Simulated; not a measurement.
A geometry optimisation was started from the structure below. C2H9FSi2 (intended: SMILES CC(F)([SiH3])[SiH3]), flat 2D drawing with 0.05 A of noise.

```xyz
14

C      0.2315     1.1769    -0.0484
C     -0.1534    -0.3743    -0.0224
F     -0.3155    -2.0958    -0.0524
Si    -1.7246    -0.1888    -0.0016
Si     1.6556    -0.7639     0.0042
H      1.3388     1.2149     0.0300
H     -0.7969     1.4530     0.0399
H      0.3779     2.3140     0.0378
H     -1.6557     1.3430    -0.0145
H     -1.9205    -1.5266     0.0480
H     -3.2226     0.0050    -0.0327
H      1.3968    -2.2142    -0.0481
H      1.8988     0.6811    -0.0525
H      2.8899    -1.0242     0.1127
```
Charge 0, spin multiplicity 1.

Question: Does this structure survive relaxation with PBE0/def2-TZVP, restricted as run, and what comes out?

Answer: After 56 energy evaluations the energy has fallen by 501.6 kcal/mol and it ends as separated C2H7FSi2 + H2 (closest contact H9···H10 3.3 Å), SMILES C=C([SiH3])[SiH2]F.[H][H]. Against the intended bonding: No longer counted as bonds: C1–H7 (1.07 → 3.62 Å), C2–F3 (1.73 → 2.83 Å) (as at the start), Si4–H9 (1.53 → 3.73 Å). Newly counted as bonds: F3–Si4 (2.37 → 1.60 Å), H7–H9 (0.87 → 0.75 Å) (as at the start). The end point (C1): minimum of the loosely bound pieces.

Final geometry:
```xyz
14

C      0.4308     1.2147    -0.8687
C      0.3749    -0.0455    -0.4214
F     -1.2796    -2.2110    -1.2007
Si    -1.2903    -0.8574    -0.3417
Si     1.9417    -0.8995     0.1364
H      1.3622     1.7771    -0.9163
H     -1.7456     1.9906     1.9183
H     -0.4540     1.7510    -1.2099
H     -2.4816     1.8663     1.9028
H     -1.6418    -1.2452     1.0468
H     -2.3151     0.0495    -0.9169
H      2.2165    -2.0939    -0.7041
H      3.0759     0.0569     0.0286
H      1.8061    -1.3535     1.5467
```

The intended structure (SMILES CC(F)([SiH3])[SiH3]) lies 16.7 kcal/mol higher at this level. Distances between the pieces and their soft modes are only loosely converged. Bonds are judged by distance (1.2 times the sum of covalent radii, 1.32 for bridging hydrogen, 1.5 where pieces are held stiffly; atoms across a flat four-ring of two O, N, S or halogen bridges, and doubly bridged s-block atoms, are not joined).
